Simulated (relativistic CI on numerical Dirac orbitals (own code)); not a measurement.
Radial Dirac CI calculation of Og+.

Command:

```sh
python run_levels.py task.json out
```

Input:

```
atom Og  Z=118  charge=1  electrons=117
nucleus A=295  rms_radius_fm=6.1352
hamiltonian dirac-coulomb  breit=on  qed=on  c_scale=1
orbitals kli  potential=per-configuration
slater_scale 1
correlation none
mixing on
grid step=0.0125 r_max=196.9
scf mixing=0.4 start=green max_iterations=150 tolerance=2e-08 node_fill=0.2
configurations
  [Rn] 5f14 6d10 7s2 7p5
  [Rn] 5f14 6d10 7s2 7p4 7d
  [Rn] 5f14 6d10 7s2 7p4 8s
end
```

Output:

```
SCF 1: [Rn] 5f14 6d10 7s2 7p5
 iter      energy (Ha)   residual   last orbital (Ha)
    1    -54753.450044   3.51e+00     -0.88079
    2    -54797.602519   1.70e+00     -0.57998
    3    -54804.586605   6.55e-01     -0.55505
    4    -54805.834412   5.43e-02     -0.58787
    5    -54805.812145   4.74e-02     -0.56782
    6    -54805.843469   1.19e-02     -0.57416
    7    -54805.852310   2.44e-03     -0.57809
    8    -54805.850700   4.36e-04     -0.57726
    9    -54805.850979   8.23e-05     -0.57732
   10    -54805.851013   1.48e-06     -0.57736
   11    -54805.851012   7.25e-07     -0.57736
   12    -54805.851012   5.11e-09     -0.57736
SCF 2: [Rn] 5f14 6d10 7s2 7p4 7d
 iter      energy (Ha)   residual   last orbital (Ha)
    1    -54753.483678   3.51e+00     -0.31198
    2    -54797.110425   1.70e+00     -0.23646
    3    -54804.114264   6.56e-01     -0.23353
    4    -54805.352934   5.85e-02     -0.24178
    5    -54805.334767   5.70e-02     -0.23428
    6    -54805.361419   1.94e-02     -0.23647
    7    -54805.375885   3.56e-03     -0.23803
    8    -54805.373701   3.11e-04     -0.23773
    9    -54805.373900   5.37e-05     -0.23773
   10    -54805.373950   5.12e-06     -0.23773
   11    -54805.373950   1.08e-06     -0.23774
   12    -54805.373950   1.89e-07     -0.23773
   13    -54805.373950   9.46e-09     -0.23773
SCF 3: [Rn] 5f14 6d10 7s2 7p4 8s
 iter      energy (Ha)   residual   last orbital (Ha)
    1    -54753.654958   3.51e+00     -0.42876
    2    -54797.214496   1.70e+00     -0.34585
    3    -54804.236024   6.50e-01     -0.33994
    4    -54805.464427   5.51e-02     -0.35071
    5    -54805.436432   6.43e-02     -0.34131
    6    -54805.470635   1.85e-02     -0.34454
    7    -54805.485086   4.93e-03     -0.34652
    8    -54805.482335   1.34e-04     -0.34608
    9    -54805.482448   1.19e-04     -0.34606
   10    -54805.482369   3.84e-06     -0.34606
   11    -54805.482367   1.83e-06     -0.34605
   12    -54805.482366   6.45e-08     -0.34605
   13    -54805.482366   7.22e-09     -0.34605
orbital energies (Ha): 6s -8.3407  6p1/2 -6.6101  6p3/2 -3.9223  6d3/2 -1.8267  6d5/2 -1.5781  7s -1.3923  7p1/2 -0.9341  7p3/2 -0.5774
configuration averages (Ha): Dirac-Coulomb, Breit, QED
  7p5                         -54805.851012   98.901179   68.330074
  7p4 7d                      -54805.373950   98.899596   68.329850
  7p4 8s                      -54805.482366   98.900002   68.330410
levels: no., configuration, term, J, E (cm-1), weight
   1 7p5                    2P*  3/2              0.0  1.00
   2 7p4 8s                 4P   5/2          42436.7  0.70
   3 7p4 8s                 2P   3/2          47440.3  0.51
   4 7p4 8s                 2S   1/2          57748.7  0.59
   5 7p4 7d                 4D   3/2          65164.7  0.35
   6 7p4 7d                 4D   7/2          65237.7  0.50
   7 7p4 7d                 4D   5/2          65484.9  0.49
   8 7p4 7d                 2P   1/2          65545.1  0.66
   9 7p4 7d                 4F   9/2          66275.7  0.70
  10 7p4 7d                 2F   7/2          69121.4  0.50
  11 7p4 7d                 4P   1/2          72726.9  0.49
  12 7p4 7d                 2D   3/2          76931.3  0.43
  13 7p4 7d                 2D   5/2          78251.2  0.46
  14 7p4 7d                 2D   3/2          83619.2  0.46
lowest total energy -54638.758538 Ha
end: converged
```

Against the reference input this run has: node fill of the KLI weights 0.2. The reference run ends at -54638.707643 Ha with Breit and QED terms.

With so few configurations and no correlation, terms lie too far apart (by 10 to 50 % or more near neutrality), their order can be wrong, and levels of other configurations are missing.
